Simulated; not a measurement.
Reactions of `[Cl][In]([Cl])[Cl]`.

Gas-phase electronic energies from the program, PBE0-D4/def2-TZVP geometries. CCSD(T)/CBS adds triple-zeta CCSD(T) − MP2 to the extrapolated MP2 energy (def2 sets, frozen cores). This one scheme is used for every species. DFT in def2-TZVPP. B3LYP here is the variant with VWN-RPA as its local correlation; programs differ in this. Elements past krypton have def2 core potentials. For Br, Ge, In outer-core shells are correlated without core-valence functions, which leaves a few kJ/mol of doubt a bond. Scalar relativity is left out up to krypton. Each species was taken in one conformer, which may not be the lowest.

```tsv
reaction	PBE0-D4 (kJ/mol)	B3LYP-D4 (kJ/mol)	r2SCAN-D4 (kJ/mol)	HF/CBS(def2) (kJ/mol)	CCSD(T)/CBS(def2) (kJ/mol)
`[Cl][In]([Cl])[Cl]` + `F[Si](Cl)(Cl)[GeH3]` → `[Cl][In]([Cl])[GeH3]` + `F[Si](Cl)(Cl)Cl`	-45	-45	-47	-36	-46
`[Cl][In]([Cl])[Cl]` + `OC(F)(F)[SiH3]` → `[OH][In]([Cl])[Cl]` + `FC(F)([SiH3])Cl`	122	118	116	151	113
`[Cl][In]([Cl])[Cl]` + `C[SiH2]C(N)F` → `[CH3][In]([Cl])[Cl]` + `NC(F)[SiH2]Cl`	10	9	9	22	8
`[Cl][In]([Cl])[Cl]` + CH₃NH₂ → `C[NH][In]([Cl])[Cl]` + HCl	99	97	98	119	90
`[Cl][In]([Cl])[Cl]` + `C[S][Zn][Br]` → `C[S][In]([Cl])[Cl]` + `[Cl][Zn][Br]`	-27	-27	-26	-29	-31
`[Cl][In]([Cl])[Cl]` + `C[S][Zn][SH]` → `C[S][In]([Cl])[Cl]` + `[SH][Zn][Cl]`	-30	-31	-30	-32	-34
`[Cl][In]([Cl])[Cl]` + `C[SiH](O)[GeH2][OH]` → `[CH3][In]([Cl])[Cl]` + `[OH][GeH2][SiH](O)Cl`	-7	-8	-9	13	-8
`[Cl][In]([Cl])[Cl]` + `F[Si@H](Cl)[C@H]1BO1` → `[Cl][In]([Cl])[CH]1BO1` + `F[SiH](Cl)Cl`	20	21	18	39	19
`[Cl][In]([Cl])[Cl]` + CH₃SH → `C[S][In]([Cl])[Cl]` + HCl	16	17	17	41	15
`[Cl][In]([Cl])[Cl]` + `[Br][In]([Br])[Br]` → `[Cl][In]([Cl])[Br]` + `[Cl][In]([Br])[Br]`	0	0	0	0	0
```

Largest T1 diagnostic: 0.015, for `[Cl][In]([Cl])[CH]1BO1`.

Wall-clock times of runs on species here (2 to 13 atoms): PBE0-D4/def2-TZVPP single point (27 runs), 0.2 to 9 s each on 2 to 4 threads, plus one NVIDIA H100 GPU for one of the runs; CCSD(T)/def2-TZVPP single point (23 runs), 0.25 s to 3.8 min each on 2 to 4 threads, plus one NVIDIA H100 GPU for one of the runs. They ran on various AMD EPYC, Arm Neoverse and Intel Xeon processors (where recorded). Some hosts and some GPUs were shared, and the program was a development build.
